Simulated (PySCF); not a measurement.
Isomers of C7H8N2O, mass 136.064 u with the commonest isotopes. Level of theory: PBE0/pcSseg-1 in PySCF (dipole) on a GFN2-xTB geometry, gas phase. One conformer each, none proved a minimum here; rigid rotors.

Question: Order these by rotational constant C, largest first.
A. `[CH3:1][C:2](=[O:3])[c:4]1[cH:5][c:6]([CH3:7])[cH:8][n:9][n:10]1` with C1–C2–C4–C5 180°
B. `[CH2:1]=[CH:2][c:3]1[n:4][n:5][c:6]([CH:7]2[CH2:8][CH2:9]2)[o:10]1` with C1–C2–C3–N4 2°, N5–C6–C7–C8 -36°
C. `[O:1]=[CH:2][c:3]1[cH:4][cH:5][n:6][n:7]1[CH:8]1[CH2:9][CH2:10]1` with O1–C2–C3–C4 180°, N6–N7–C8–C9 -34°
D. `[CH3:1][C:2](=[O:3])[c:4]1[cH:5][n:6][n:7][cH:8][c:9]1[CH3:10]` with C1–C2–C4–C5 27°
E. `[CH3:1][C:2](=[O:3])[c:4]1[cH:5][cH:6][c:7]([CH3:8])[n:9][n:10]1` with C1–C2–C4–C5 180°

Answer: C (854.8 MHz), D (813.4 MHz), A (724.3 MHz), E (696.3 MHz), B (659.2 MHz).

Question: Order these by rotational constant A, largest first.
A. `[CH2:1]=[CH:2][CH2:3][n:4]1[n:5][cH:6][cH:7][c:8]1[CH:9]=[O:10]` with C1–C2–C3–N4 120°, C2–C3–N4–N5 91°, C7–C8–C9–O10 177°
B. `[CH3:1][C:2](=[O:3])[c:4]1[cH:5][c:6]([CH3:7])[cH:8][n:9][n:10]1` with C1–C2–C4–C5 180°
C. `[CH3:1][C:2](=[O:3])[c:4]1[cH:5][n:6][n:7][cH:8][c:9]1[CH3:10]` with C1–C2–C4–C5 27°
D. `[CH3:1][C:2](=[O:3])[c:4]1[cH:5][cH:6][c:7]([CH3:8])[n:9][n:10]1` with C1–C2–C4–C5 180°
E. `[CH3:1][C@@H:2]1[CH:3]=[C:4]([C:5]#[N:6])[CH2:7][N:8]1[CH:9]=[O:10]` with C7–N8–C9–O10 177°
F. `[O:1]=[CH:2][c:3]1[cH:4][cH:5][n:6][n:7]1[CH:8]1[CH2:9][CH2:10]1` with O1–C2–C3–C4 180°, N6–N7–C8–C9 -34°
G. `[CH2:1]=[CH:2][c:3]1[n:4][n:5][c:6]([CH:7]2[CH2:8][CH2:9]2)[o:10]1` with C1–C2–C3–N4 2°, N5–C6–C7–C8 -36°

Answer: G (5584 MHz), D (3710 MHz), E (3211 MHz), B (2742 MHz), C (2245 MHz), A (2073 MHz), F (1880 MHz).

Question: Order these by out-of-plane moment Σ m c² = (Ia + Ib − Ic)/2, smallest first.
A. `[O:1]=[CH:2][c:3]1[cH:4][cH:5][n:6][n:7]1[CH:8]1[CH2:9][CH2:10]1` with O1–C2–C3–C4 180°, N6–N7–C8–C9 -34°
B. `[CH3:1][C:2](=[O:3])[c:4]1[cH:5][n:6][n:7][cH:8][c:9]1[CH3:10]` with C1–C2–C4–C5 27°
C. `[CH2:1]=[CH:2][CH2:3][n:4]1[n:5][cH:6][cH:7][c:8]1[CH:9]=[O:10]` with C1–C2–C3–N4 120°, C2–C3–N4–N5 91°, C7–C8–C9–O10 177°
D. `[CH3:1][C:2](=[O:3])[c:4]1[cH:5][c:6]([CH3:7])[cH:8][n:9][n:10]1` with C1–C2–C4–C5 180°
E. `[CH3:1][C@@H:2]1[CH:3]=[C:4]([C:5]#[N:6])[CH2:7][N:8]1[CH:9]=[O:10]` with C7–N8–C9–O10 177°

Answer: D (3.10 u·Å²), B (10.52 u·Å²), A (19.79 u·Å²), E (20.20 u·Å²), C (31.12 u·Å²).

```tsv
SMILES	point group	Ia (u·Å²)	Ib (u·Å²)	Ic (u·Å²)	κ	μa (D)	μb (D)	μc (D)
O=Cc1ccnn1C1CC1	Cs	268.88	361.92	591.22	0.06	0.55	1.33	0.01
CC(=O)c1cc(C)cnn1	–	184.31	519.61	697.72	-0.75	3.02	1.27	0.05
C=CCn1nccc1C=O	C1	243.80	408.13	589.68	-0.37	1.22	0.11	0.71
CC(=O)c1ccc(C)nn1	Cs	136.22	595.77	725.77	-0.90	2.78	1.48	0.00
CC(=O)c1cnncc1C	C1	225.14	417.19	621.30	-0.44	2.28	0.66	0.98
C=Cc1nnc(C2CC2)o1	near Cs	90.50	715.52	766.66	-0.98	0.60	2.99	0.03
C[C@@H]1C=C(C#N)CN1C=O	C1	157.40	617.10	734.10	-0.90	0.38	0.74	0.39
```

Run times: 7 timed runs behind this (PBE0/pcSseg-1 NMR shielding; inputs of 18 atoms) took 32 s to 2.2 min of wall time each (median 38 s), on one thread of Arm Neoverse V1 or Arm Neoverse V2 (where recorded). Some hosts were shared, so the times are rough.
